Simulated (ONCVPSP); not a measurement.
# Building the ONCV potential for radon (PBEsol, fully relativistic).

```
Element                 : Rn
Generator               : ONCVPSP 4.0.1
Type                    : optimised norm-conserving Vanderbilt (ONCV)
Functional              : PBEsol
Relativity              : fully relativistic
Frozen core             : [Xe] 4f14
Valence charge          : 18
Reference configuration : 5d10 6s2 6p5.5 (charge +0.5)
Partial waves           : 6s: rc 1.35 bohr, ncon 4, nbas 7, qcut 3.7 1/bohr, 2 projectors, debl 1.8 Ha; 6p: rc 2.10 bohr, ncon 4, nbas 8, qcut 3.6 1/bohr, 1 projector; 5d: rc 1.30 bohr, ncon 5, nbas 9, qcut 14.7 1/bohr, 2 projectors, debl 2.2 Ha
Local potential         : polynomial inside 1.20 bohr (lpopt 5, dvloc0 0 Ha)
Core correction         : Teter function, fcfact 4, rcfact 1.35
```

Open shells are filled in proportion to 2j + 1.

All-electron outer shells of the reference configuration (PBEsol, scalar-relativistic, ld1.x):

```csv
shell,level (eV),outermost node (bohr),outermost maximum (bohr)
5s,-206.20,0.42,0.72
5p,-132.28,0.45,0.81
5d,-50.78,0.48,0.94
6s,-26.28,0.90,1.64
6p,-11.75,1.04,2.03
```

(1) Does this generation succeed?

Answers

(1) No. ONCVPSP 4.0.1 stopped with "optimize: ERROR ps0norm > uunorm, code will stop": the continuity conditions at rc already need more norm inside rc than the all-electron wave has, so norm conservation cannot be met. It happened in the s channel.

The ONCVPSP run behind this lasted 0.26 s of wall time on one thread (processor not recorded).
